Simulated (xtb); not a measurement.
CH2NO, charge -1, singlet, geometry from GFN2-xTB (a state made from the parent by changing its charge).

Input for xtb:
```
$ xtb mol.xyz --gfn 2 --chrg -1 --json

# file mol.xyz
5

N      0.89461821    -0.77000683    -0.05385205
C     -0.27414061    -0.22065679     0.04968248
O     -0.64358705     0.97086377     0.00844482
H      1.60645784    -0.03987476    -0.19427966
H     -1.07524524    -1.01304683     0.20559058
```

### Question
What does this run give for the total energy, partial charges in atom order, HOMO-LUMO gap?

### Answer

The total energy is -10.3279 Eh. The partial charges in atom order comes out as N1 -0.54, C2 0.27, O3 -0.64, H4 0.05, H5 -0.14 and the HOMO-LUMO gap is 5.26 eV.
